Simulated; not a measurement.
Rf3+, configuration [Rn] 5f14 7s1 (the NIST ground configuration). Calculated with a radial shooting solver on a logarithmic mesh with Libxc functionals: Dirac Kohn-Sham, exchange-only PBE, spin-unpolarised, spherical densities, point nucleus.

Normalised radial functions P(r) = r R(r) (large component), r in bohr:

| r | 5d5/2 | 6s1/2 | 6d5/2 |
|---|---|---|---|
| 0.0004831 | 0.0000 | 0.0719 | 0.0000 |
| 0.00066 | 0.0000 | 0.0859 | 0.0000 |
| 0.0009017 | 0.0000 | 0.1016 | 0.0000 |
| 0.001222 | 0.0001 | 0.1180 | 0.0000 |
| 0.00167 | 0.0001 | 0.1351 | 0.0000 |
| 0.002281 | 0.0003 | 0.1504 | 0.0001 |
| 0.003116 | 0.0007 | 0.1605 | 0.0002 |
| 0.004257 | 0.0017 | 0.1605 | 0.0005 |
| 0.005816 | 0.0040 | 0.1435 | 0.0011 |
| 0.007882 | 0.0090 | 0.1033 | 0.0025 |
| 0.01077 | 0.0202 | 0.0322 | 0.0056 |
| 0.01471 | 0.0438 | -0.0661 | 0.0122 |
| 0.0201 | 0.0902 | -0.1705 | 0.0251 |
| 0.02746 | 0.1739 | -0.2332 | 0.0483 |
| 0.03751 | 0.3050 | -0.1887 | 0.0847 |
| 0.05083 | 0.4629 | -0.0087 | 0.1283 |
| 0.06945 | 0.5786 | 0.2375 | 0.1597 |
| 0.09487 | 0.4936 | 0.3176 | 0.1344 |
| 0.1296 | 0.0762 | 0.0387 | 0.0166 |
| 0.1771 | -0.5352 | -0.3809 | -0.1519 |
| 0.2419 | -0.8054 | -0.3372 | -0.2158 |
| 0.3278 | -0.2757 | 0.2772 | -0.0491 |
| 0.4479 | 0.7801 | 0.6335 | 0.2411 |
| 0.6119 | 1.3959 | 0.0077 | 0.3185 |
| 0.8359 | 1.1368 | -0.9083 | 0.0257 |
| 1.142 | 0.5368 | -1.1111 | -0.4189 |
| 1.548 | 0.1550 | -0.6887 | -0.7078 |
| 2.114 | 0.0236 | -0.2375 | -0.7244 |
| 2.889 | 0.0016 | -0.0430 | -0.5137 |
| 3.946 | 0.0000 | -0.0034 | -0.2437 |
| 5.391 | 0.0000 | -0.0001 | -0.0677 |
| 7.365 | 0.0000 | 0.0000 | -0.0089 |

5d5/2: eigenvalue -187.86 eV, 2 radial nodes at r = 0.135, 0.357 bohr, <r> = 0.701 bohr, 90 % of the charge inside 1.02 bohr. 6s1/2: eigenvalue -104.00 eV, 5 radial nodes at r = 0.0120, 0.0514, 0.133, 0.290, 0.613 bohr, <r> = 1.14 bohr, 90 % of the charge inside 1.62 bohr. 6d5/2 (empty): eigenvalue -25.247 eV, 3 radial nodes at r = 0.134, 0.346, 0.852 bohr, <r> = 2.21 bohr, 90 % of the charge inside 3.30 bohr.

Run time: the run behind this took 0.41 s of wall time on one thread of Intel Xeon Platinum 8259CL. The host was shared with other jobs.
